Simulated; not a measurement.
Species: Rf+. Configuration: [Rn] 5f14 6d1 7s2. Calculated with a radial shooting solver on a logarithmic mesh with Libxc functionals: scalar-relativistic Kohn-Sham, exchange-only PBE, spin-polarised, spherical densities, finite nucleus; open shells are filled with parallel spins first (spin-orbit coupling, left out, can overturn this in heavy ions); Fermi nuclear charge, rms radius 5.95 fm (estimated from 0.836 A^(1/3) + 0.57 fm).

Radial electron density D(r) = 4 pi r^2 rho(r):

```
   r/bohr * D(r) (the largest magnitude, 212, reaches the edge; | marks zero)
  0.00107 |           *
 0.001462 |                *
 0.001997 |                      *
  0.00275 |                            *
 0.003756 |                                  *
 0.005173 |                                       *
 0.007067 |                                        *
 0.009733 |                                     *
   0.0133 |                                  *
  0.01816 |                                     *
  0.02502 |                                               *
  0.03417 |                                                      *
  0.04706 |                                                *
   0.0643 |                                           *
  0.08854 |                                                   *
    0.121 |                                                 *
   0.1653 |                                   *
   0.2276 |                                        *
   0.3109 |                              *
   0.4282 |               *
   0.5849 |              *
   0.8055 |          *
      1.1 |     *
    1.503 |  *
     2.07 |*
    2.828 *
    3.895 *
    5.321 *
    7.328 *
    10.01 *
```

D(r) has 5 maxima, at r = 0.00652, 0.0350, 0.101, 0.241, 0.549 bohr, and minima at 0.0141, 0.0623, 0.173, 0.479 bohr, inside which lie 1.80, 10.66, 30.29, 63.31 electrons.

The calculation behind this took 0.39 s (wall time) on one thread (processor not recorded).
